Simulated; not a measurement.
def2 core potentials replace the inner electrons of Sn.

Z-matrix (Å, degrees):
```
C
H 1 1.1059
C 1 1.4299 2 123.77
H 3 1.1042 1 117.74 2 0.01
C 1 1.4504 2 120.00 3 179.99
H 5 1.1059 1 120.00 2 0.00
C 5 1.4299 6 123.77 1 179.99
H 7 1.1042 5 117.74 6 -0.01
Li 5 2.0861 6 125.92 1 -85.56
Li 1 2.0862 2 125.92 5 -85.56
Sn 3 2.2387 4 125.81 1 -179.99
```
Charge 0, spin multiplicity 1.

### Question
Predict the total energy, LUMO, HOMO, HOMO–LUMO gap and dipole moment from PBE0-D3(BJ)/def2-SVPD // PBE-D3(BJ)/def2-SVP.

### Answer

```
Item                  Value
-------------  ------------
total energy   -10446.40 eV
LUMO               -0.67 eV
HOMO               -4.85 eV
HOMO–LUMO gap       4.17 eV
dipole moment        3.98 D
```
